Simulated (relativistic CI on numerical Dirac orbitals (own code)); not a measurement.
# One change at a time: Bk XXXIV

Base calculation: Dirac-Coulomb-Breit CI, KLI orbitals optimised for each configuration, model QED (radiative potential, 1s self-energy scaled to tabulated hydrogen-like ionisation energies), unscaled Slater integrals.

Configurations in the expansion (outside the closed core [Kr] 4d10): 4f14.5s2.5p2, 4f14.5s.5p3, 4f14.5s2.5p.5d, 4f14.5p4, 4f14.5s2.5d2, 4f14.5s.5p2.5d, 4f14.5s2.5p.5f, 4f14.5s2.5p.5g, 4f14.5p2.5d2, 4f14.5s.5p2.5f, 4f14.5s2.5f2, 4f12.5s2.5p4, 4f13.5s2.5p3, 4f14.5p3.5d, 4f13.5s.5p4, 4f14.5s.5p.5d2. Levels of other configurations are missing.

Variants: (1) P86 correlation estimate. Shifts of the energy above 4f14.5s2.5p2 3P_0, in eV, for the lowest level and the first level of each name with at least 55 % of one term (blank where a level changes its place among those of its configuration and J or its character, or is not in the variant):

| Level | Base | Δ(1) |
| --- | --- | --- |
| 4f14.5s2.5p2 3P_0 | 0.000 | 0.000 |
| 4f14.5s2.5p2 3P_1 | 96.643 | 0.000 |
| 4f14.5s2.5p2 1D_2 | 99.622 | +0.001 |
| 4f14.5s2.5p2 3P_2 | 198.637 | +0.002 |
| 4f14.5s2.5p2 1S_0 | 205.175 | +0.003 |
| 4f14.5s2.5p.5d 3F°_2 | 217.146 | +0.232 |
| 4f14.5s.5p3 3D°_3 | 274.190 | +0.159 |
| 4f14.5s.5p3 3P°_0 | 277.790 | +0.158 |
| 4f14.5s.5p3 1D°_2 | 284.646 | +0.160 |
| 4f14.5s2.5p.5d 3P°_1 | 326.149 | +0.231 |
| 4f14.5s2.5p.5d 3P°_0 | 326.156 | +0.231 |
| 4f14.5s2.5p.5d 3F°_4 | 335.732 | +0.233 |
| 4f14.5s2.5p.5d 3D°_3 | 349.359 | +0.233 |
| 4f14.5s2.5p.5d 1P°_1 | 351.337 | +0.231 |
| 4f14.5p4 3P_2 | 361.986 | +0.299 |
| 4f14.5p4 1S_0 | 367.119 | +0.294 |
| 4f13.5s2.5p3 3D_1 | 377.469 | +0.785 |
| 4f14.5s.5p2.5d 5D_0 | 385.145 | +0.359 |
| 4f14.5s.5p2.5d 3G_5 | 409.783 | +0.360 |

At this charge energies of transitions that change n are usually good to better than 1 %, and those within a shell (Δn = 0) to a few per cent.

Ionisation energy from the two ground configurations alone: base 1197.45 eV; P86 correlation estimate 1198.8 eV. The NIST ASD value (theoretical) is 1200 eV.

LS names give the leading component of a level, which can be under half, so a name can repeat, a term be missing and a line seem to break the LS rules.

Of two timed runs behind this, the shorter took 1.3 s of wall time and the longer 1.4 s, on one thread (processor not recorded).
